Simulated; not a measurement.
Question: Charge is removed step by step from the 5s1/2 level of La3+, starting from [Xe]. Code: a radial shooting solver on a logarithmic mesh with Libxc functionals. Model: Dirac Kohn-Sham, LDA (Slater exchange, Perdew-Wang correlation), spin-unpolarised, spherical densities, finite nucleus; Fermi nuclear charge, rms radius 4.855 fm. At the starting occupation the eigenvalue is -61.844 eV. Estimate the energy to remove one whole electron from this level, the eigenvalue at the end, and how far E(n) bends from a straight line.

Answer: Delta-SCF 68.605 eV; final eigenvalue -75.460 eV; the deviation from the straight line is -1.702 eV at 0.5 electron removed, the largest on the grid computed. Slater's transition state (half an electron removed) gives 68.582 eV. Integrating minus the eigenvalue over the occupation (Janak's theorem) gives 68.605 eV. The mean slope of the eigenvalue, de/dn, is 13.6 eV per electron.

Cost: 5 timed runs behind this took 0.11 s of wall time each, on one thread (processor not recorded).
